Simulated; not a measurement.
Reactions of C₅H₈O, SMILES `C#CCOCC`.

Isolated molecules relaxed with PBE0-D4/def2-TZVP; ΔE leaves out vibrations. CCSD(T)/CBS adds triple-zeta CCSD(T) − MP2 to the extrapolated MP2 energy (def2 sets, frozen cores). This one scheme is used for every species. Functionals use def2-TZVPP. Each species was taken in one conformer, which may not be the lowest.

```tsv
reaction	PBE0-D4 (kcal/mol)	r2SCAN-D4 (kcal/mol)
`C#CCOCC` + H–F → `CCOCF` + `C#C`	6.4	4.4
`C#CCOCC` → `C=CC1(C)CO1`	-17.7	-16.6
`C#CCOCC` + H–F → `C#CCOCF` + CH₄	1.7	-0.4
`C#CCOCC` + `F[SiH2][SiH2]Cl` → `C[SiH](F)[SiH2]Cl` + `C#CCOC`	-8.8	-9.0
`C#CCOCC` + H₂ → `C#CCOC` + CH₄	-12.3	-12.1
`C#CCOCC` → `C=C=C(C)OC`	-4.3	-4.8
`C#CCOCC` → `CC(=O)C1CC1`	-43.8	-42.8
`C#CCOCC` → `CC1=CCCO1`	-45.2	-42.8
`C#CCOCC` + `OBF` → `CCOBF` + `C#CCO`	3.1	3.3
`C#CCOCC` → `CC1C=COC1`	-40.1	-37.7
```

Question: Give the CCSD(T)/CBS values in the same order. (An estimate is asked.)

Answer: the program gave: 6.6, -13.3, 3.7, -8.2, -11.9, 0.2, -36.3, -38.7, 3.4, -34.6 kcal/mol.

Largest T1 diagnostic: 0.013, for `C#C`.

Wall times of runs on species here: CCSD(T)/def2-TZVPP single point (18 runs), 0.1 s to 19 min each. They ran on 2 to 4 threads of various AMD EPYC, Arm Neoverse and Intel Xeon processors (where recorded), plus one NVIDIA H100 GPU for one of the runs. Some shared hosts and GPUs; development build.
